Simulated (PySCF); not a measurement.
Telling isomers of C₇H₅FO apart by NMR

Isolated molecule, equivalent nuclei averaged, single conformer, relativity neglected. J: B3LYP/pcJ-1 (spin–dipole term left out of most H,H and C,H couplings); geometry from PBE0-D3(BJ)/def2-SVP; PBE0/pcSseg-1 with gauge-including orbitals; PySCF 2.14.

Scale: $^{1}$H and $^{13}$C against TMS (reference shieldings calculated alike). Multiplet labels drop J under 1 Hz and among equivalent protons, and merge close values. Unscaled 3J(H,H) run several per cent high. One-bond C–F couplings are unscaled and too large by tens of Hz. Shifts are as computed. Against solution values, carbons near 30 ppm lie about +2 ppm off and those near 130 ppm about +5 ppm. Of 1309 compounds with measured shifts, 239 miss one by over three times the rms of a fit or turn the order of signals round; such compounds aren't used in these exercises.

(1) Tabulate the signals of `O=Cc1cccc(F)c1`, `O=Cc1ccc(F)cc1` and their relative energies.

(2) What is the quickest way to tell O=Cc1cccc(F)c1 from O=Cc1ccc(F)cc1?

Answers

(1) 
```tsv
SMILES	carbon types	δC	δH	E rel. (kcal/mol)
O=Cc1cccc(F)c1	2×C 5×CH	193.1, 170.6, 142.0, 136.1, 127.9, 126.9, 124.9	9.84 (s, 1H), 8.15 (dd, 1H), 7.64 (td, 1H), 7.40 (ddd, 1H), 7.36 (ddd, 1H)	1.0
O=Cc1ccc(F)cc1	2×C 5×CH	191.7, 174.4, 138.7, 135.9, 121.1	9.82 (s, 1H), 8.06 (dd, 2H), 7.31 (dd, 2H)	0.0
```

Energies are electronic energies at PBE0/pcSseg-1 on these geometries, without zero-point or thermal terms, each for the one conformer computed, which needn't be the lowest.

(2) Count the carbon signals: 7 against 5. The first has an aromatic CH at 127.9 ppm, the second a substituted aromatic carbon (C) at 135.9 ppm. Their most deshielded carbons lie at 193.1 and 191.7 ppm.

Wall-clock times with 14 atoms in the input: PBE0/pcSseg-1 NMR shielding (2 runs), 20 s each; B3LYP/pcJ-1 indirect spin-spin coupling (2 runs), 48 to 50 s each. They ran on one thread (processor not recorded). This isn't a like-for-like benchmark.
